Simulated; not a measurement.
`C[SiH](O)[SiH2]O` and `C[SiH](O)CS` differ in one atom or group.

PBE0-D4/def2-TZVP geometries, multiplicity 1. Each molecule was computed in one conformer, which needn't be the lowest.

```json
{"property": "HOMO–LUMO gap (ωB97M-V/def2-TZVPP) / eV", "`C[SiH](O)[SiH2]O`": "10.72"}
{"property": "HOMO energy (PBE/def2-TZVPP) / eV", "`C[SiH](O)[SiH2]O`": "-6.34"}
{"property": "HOMO energy (ωB97M-V/def2-TZVPP) / eV", "`C[SiH](O)[SiH2]O`": "-9.65"}
{"property": "LUMO energy (PBE0/def2-TZVPP) / eV", "`C[SiH](O)[SiH2]O`": "-0.60"}
{"property": "HOMO–LUMO gap (PBE/def2-TZVPP) / eV", "`C[SiH](O)[SiH2]O`": "4.89"}
{"property": "HOMO energy (PBE0/def2-TZVPP) / eV", "`C[SiH](O)[SiH2]O`": "-7.57"}
```

Problem. Give the same properties after the change, and the shifts. (Estimate.)

Solution. The calculation gave: 
```json
{"property": "HOMO–LUMO gap (ωB97M-V/def2-TZVPP) / eV", "`C[SiH](O)CS`": "11.15", "shift": "0.43"}
{"property": "HOMO energy (PBE/def2-TZVPP) / eV", "`C[SiH](O)CS`": "-5.75", "shift": "0.59"}
{"property": "HOMO energy (ωB97M-V/def2-TZVPP) / eV", "`C[SiH](O)CS`": "-9.18", "shift": "0.47"}
{"property": "LUMO energy (PBE0/def2-TZVPP) / eV", "`C[SiH](O)CS`": "0.24", "shift": "0.84"}
{"property": "HOMO–LUMO gap (PBE/def2-TZVPP) / eV", "`C[SiH](O)CS`": "5.05", "shift": "0.16"}
{"property": "HOMO energy (PBE0/def2-TZVPP) / eV", "`C[SiH](O)CS`": "-6.97", "shift": "0.60"}
```

With PBE0 the HOMO rises by 0.60 eV and the LUMO rises by 0.84 eV, so the gap widens by about 0.24 eV. PBE moves the HOMO by 0.59 eV and ωB97M-V by 0.47 eV.

Positive LUMOs are unbound, so they and the gaps depend on the basis.

Wall-clock times of runs on species here (13 atoms): PBE0-D4/def2-TZVPP single point (2 runs), 3.5 to 3.9 s each; wB97M-V/def2-TZVPP single point (2 runs), 13 to 14 s each; PBE0-D4/def2-TZVP relaxation (2 runs), 39 to 71 s each. They ran on 4 threads of Arm Neoverse V2. The hosts were shared, so the times are rough. The program was a development build.
